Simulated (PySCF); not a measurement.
## Calibrating a computed gas-phase basicity (−ΔG)

Computed at ωB97X-D3(BJ)/def2-TZVP // PBE0-D3(BJ)/def2-SVP with PySCF (density fitting, grid level 2). Thermal corrections: PBE0-D3(BJ)/def2-SVP frequencies, unscaled, ideal gas at 298.15 K and 1 bar, quasi-RRHO entropy.

```tsv
molecule	computed / kJ/mol	measured / kJ/mol
acrylonitrile, `C=CC#N` (C3H3N)	769	754
N-methylmethanimine, `C=NC` (C2H5N)	879	852
ethanamine, `CCN` (C2H7N)	892	878
pyridazine, `c1ccnnc1` (C4H4N2)	897	877
imidazole, `c1c[nH]cn1` (C3H4N2)	925	909
ethylenediamine, `NCCN` (C2H8N2)	931	?
piperidine, `C1CCNCC1` (C5H11N)	935	921
`CN(C)C(C)(C)C` (C6H15N)	957	949
```

**Question.** Fit a straight line to the complete rows and predict the measured value of ethylenediamine, `NCCN` (C2H8N2).

**Answer.** measured = -40.5 + 1.027·computed (7 points, rms 5 kJ/mol, correlation 0.996). At 931 this gives 916 kJ/mol; the measured value is 912 kJ/mol, so the fit is off by 4.

Measured values: NIST Chemistry WebBook, evaluated or the median of agreeing entries.

N-methylmethanimine: the gap is larger than usual, and may come from another state, site, conformer or species, from the functional or basis, or from an outlying measurement.

(ethylenediamine) Structures, frequencies and single points took 5.1 min of wall time on 1 thread of Arm Neoverse V1 (shared host), launched as `OMP_NUM_THREADS=1 python redox_run.py task.json out`.
